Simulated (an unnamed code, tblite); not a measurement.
Cost and result up the ladder for Pt(dmpe)Me2 (C8H22P2Pt) (33 atoms). Total charge 0; singlet. Geometry: PBE-D4/def2-SVP.

```csv
atom,x (Å),y (Å),z (Å)
Pt1,-0.658,0.765,-0.714
P2,-0.041,-1.457,-0.751
C3,-1.359,-2.678,-0.324
C4,0.726,-2.209,-2.249
C5,1.253,-1.737,0.578
C6,0.958,-0.861,1.802
P7,0.531,0.884,1.260
C8,2.176,1.718,1.179
C9,-0.220,1.631,2.767
H10,-0.976,-3.719,-0.290
H11,-2.165,-2.603,-1.081
H12,-1.796,-2.409,0.658
H13,1.017,-3.267,-2.089
H14,1.616,-1.615,-2.533
H15,-0.002,-2.150,-3.082
H16,2.227,-1.452,0.123
H17,1.323,-2.813,0.845
H18,1.802,-0.858,2.525
H19,0.066,-1.241,2.346
H20,2.719,1.677,2.146
H21,2.786,1.240,0.388
H22,2.018,2.776,0.887
H23,0.449,1.571,3.650
H24,-0.449,2.692,2.549
H25,-1.176,1.115,2.987
C26,-1.251,2.787,-0.613
H27,-2.128,2.872,0.067
H28,-1.560,3.175,-1.605
H29,-0.456,3.460,-0.219
C30,-1.709,0.668,-2.536
H31,-1.139,1.236,-3.305
H32,-2.701,1.159,-2.432
H33,-1.879,-0.357,-2.932
```

The unnamed code on 6 threads of Intel Xeon on a shared host; xTB runs through tblite. Times are rough, summed over both states, and most runs start from the orbitals of an earlier one. PBE0-D4/def2-SVP serves as the yardstick here, not as an exact answer. The other state is a doublet.

In the def2 sets Pt takes a core potential; there is no spin–orbit coupling. The xTB rows come from tblite.

Raw xTB energies of ions are shifted by several eV.

| level | functions | wall time |
| --- | --- | --- |
| GFN2-xTB | 81 | – |
| GFN1-xTB | 103 | – |
| PBE-D4/def2-SVP | 290 | 16 s |
| PBE0-D4/def2-SVP | 290 | 34 s |

Problem. Estimate what each level gives for the vertical IE (eV).

Solution. 
| level | vertical IE (eV) | difference from PBE0-D4/def2-SVP (eV) |
| --- | --- | --- |
| GFN2-xTB | 11.23 | 3.98 |
| GFN1-xTB | 12.85 | 5.61 |
| PBE-D4/def2-SVP | 7.12 | -0.12 |
| PBE0-D4/def2-SVP | 7.25 | 0.00 |
